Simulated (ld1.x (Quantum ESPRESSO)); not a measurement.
Building the TM semilocal potential for Am (Z = 95) (LDA (PZ), scalar-relativistic).

americium, norm-conserving Troullier–Martins (semilocal form), made with ld1.x (Quantum ESPRESSO) 7.5 (LDA (PZ), scalar-relativistic). Core [Rn] 5f6, reference 6d1 7s2 7p0. Waves: 7s (bound): rc 2.65 bohr; 6d (bound): rc 3.25 bohr; 7p (bound, empty): rc 3.50 bohr. Local part: the p channel. Core correction: a·sin(br)/r model core inside 1.50 bohr.

* Cutoffs needed: 10 Ry and 21 Ry (the cutoffs (Ry, on a coarse ladder) from which the occupation-weighted sum of valence levels, in a spherical-Bessel basis at the reference potential, stays within 10 and 1 mRy of its value at 400 Ry)
* Ghost test: no extra level below or beside the all-electron valence levels (s, d, p tested); the semilocal form is local in each channel, so this says nothing of the separable form that plane-wave codes build from it (spherical-Bessel basis up to 400 Ry, 20 bohr box)
* Largest excitation error: -127 meV (all-electron minus pseudo) for 6d1 7s0 7p0, out of 7 test configurations

Cost: the run behind this took 3 s of wall time on one thread (processor not recorded).
